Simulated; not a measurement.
H$_{8}$Ga$_{2}$N$_{2}$, singlet, geometry from GFN2-xTB (such geometries of metal compounds can be far from the true shape). Base run: HF/pcseg-1.

The input:
Input:
```yaml
crystal:
  periodic: [false, false, false]
  atoms:
    - {symbol: Ga, position_ang: [1.43325674, -0.04914120, -0.01242721]}
    - {symbol: Ga, position_ang: [-1.43330578, 0.04905814, 0.00469389]}
    - {symbol: N, position_ang: [0.04892703, 1.42856293, -0.00184163]}
    - {symbol: H, position_ang: [0.06542587, 2.05140408, -0.81181597]}
    - {symbol: H, position_ang: [0.07482363, 2.04206859, 0.81518357]}
    - {symbol: H, position_ang: [2.19582426, -0.06052477, 1.32822993]}
    - {symbol: H, position_ang: [2.14622730, -0.08849423, -1.37917965]}
    - {symbol: N, position_ang: [-0.04875191, -1.42826630, 0.02946082]}
    - {symbol: H, position_ang: [-0.07543448, -2.06835750, -0.76667550]}
    - {symbol: H, position_ang: [-0.06420360, -2.02407951, 0.85973660]}
    - {symbol: H, position_ang: [-2.17881498, 0.08933648, 1.35435831]}
    - {symbol: H, position_ang: [-2.16355380, 0.05914519, -1.35343865]}
basis:
  gaussian:
    orbitals: pcseg-1.json
hamiltonian:
  xc: hf
```
The basis file holds pcseg-1 in the JSON format of the Basis Set Exchange.

The base run was repeated with changes; each row names its change, and settings that it needs were set with it.

| change | ΔE vs base (mEh) |
|---|---|
| base | 0.000 |
| lower_state_search = off | 0.000 |
| fitting.mean_field = cc-pVTZ-JKFIT | 0.267 |
| point_charge = charge:1.0 position_ang:-2.9203, -2.5034, -4.0149 | -4.901 |
| point_charge = charge:0.5 position_ang:3.4163, 3.5208, -2.6198 | -0.163 |
| nuclear_model = gaussian | … |
| point_charge = charge:-1.0 position_ang:-2.3917, 2.7871, -4.1743 | -2.249 |
| fitting.mean_field = def2-universal-JKFIT | … |
| lower_state_search = full | 0.000 |
| accuracy = high | -0.026 |
| lower_state_search = light | 0.000 |

**Question.** What belongs in the gaps?

**Answer.** 
- nuclear_model = gaussian, ΔE vs base (mEh): 14.245
- fitting.mean_field = def2-universal-JKFIT, ΔE vs base (mEh): 0.134
